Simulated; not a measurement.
Neutral tennessine, configuration [Rn] 5f14 6d10 7s2 7p4 7d1 (a chosen configuration; the ground configuration is not known). Calculated with a radial shooting solver on a logarithmic mesh with Libxc functionals: non-relativistic Kohn-Sham, MS2 meta-GGA, spin-unpolarised, spherical densities, point nucleus; meta-GGA in the generalised Kohn-Sham scheme; relativity is left out, which matters for an element this heavy.

Local quantities along the radius. ELF = 1/(1 + alpha^2) is the electron localisation function; alpha = (tau - tau_W)/tau_unif compares the Pauli kinetic energy density with that of the uniform gas.

r (bohr)	ELF	alpha
0.00102	0.999	0.02917
0.00145	0.999	0.03340
0.002045	0.998	0.04032
0.002885	0.997	0.05261
0.004102	0.994	0.07735
0.005787	0.983	0.1311
0.008162	0.933	0.2674
0.01161	0.704	0.6489
0.01637	0.373	1.298
0.02309	0.420	1.175
0.03284	0.676	0.6924
0.04632	0.603	0.8120
0.06534	0.398	1.229
0.0929	0.621	0.7804
0.131	0.487	1.026
0.1848	0.494	1.013
0.2628	0.667	0.7069
0.3708	0.263	1.673
0.523	0.719	0.6251
0.7436	0.353	1.353
1.049	0.626	0.7722
1.48	0.501	0.9983
2.104	0.319	1.461
2.968	0.695	0.6626
4.186	0.249	1.738
5.952	0.019	7.112
8.396	0.015	8.200
11.84	0.006	12.54
16.84	0.001	35.70
23.75	0.000	204.7

On this mesh the ELF has minima near r = 0.020, 0.065, 0.16, 0.37, 0.74, 1.8 bohr, which separate the shells, and maxima near 0.039 (0.69), 0.11 (0.63), 0.22 (0.68), 0.52 (0.72), 1.3 (0.68), 3.0 (0.69).

Self-consistent cycle (total energy in hartree, residual of the potential): 1: -45399.81773, 9e+00; 2: -45402.76187, 5e+00; 3: -45403.39379, 1e+00; 4: -45403.40077, 8e-02; 5: -45403.40146, 5e-03; 6: -45403.40148, 2e-03; 7: -45403.40148, 3e-04; 8: -45403.40148, 2e-04; 9: -45403.40148, 5e-05; 10: -45403.40148, 1e-05; 11: -45403.40148, 4e-06.

The calculation behind this took 0.19 s of wall time on one thread (processor not recorded).
